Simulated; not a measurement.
The gradient vanishes at this geometry of diphosphane.

```xyz
6

P     -1.1369     0.0000     0.5118
P      1.1369     0.0001     0.5118
H     -1.3067     1.0277    -0.4494
H     -1.3066    -1.0279    -0.4493
H      1.3067    -1.0277    -0.4494
H      1.3066     1.0279    -0.4493
```
Charge 0, spin multiplicity 1.

Problem. Minimum or saddle, according to frozen-core CCSD(T)/def2-TZVP, restricted?

Solution. First-order saddle, 283i cm⁻¹. Harmonic wavenumbers (cm⁻¹): 283i, 428, 675, 713, 783, 824 (the lowest ones). The lowest imaginary mode moves mainly H4, H3, H6, H5. Stepping along it and relaxing lowers the energy by 4.18 kcal/mol: the bonds are kept (that point against this one: P–P 2.23 against 2.27 Å; H–P–P–H torsions 17/78/173° against 0/94°), and the point group is then C2 (minimum).
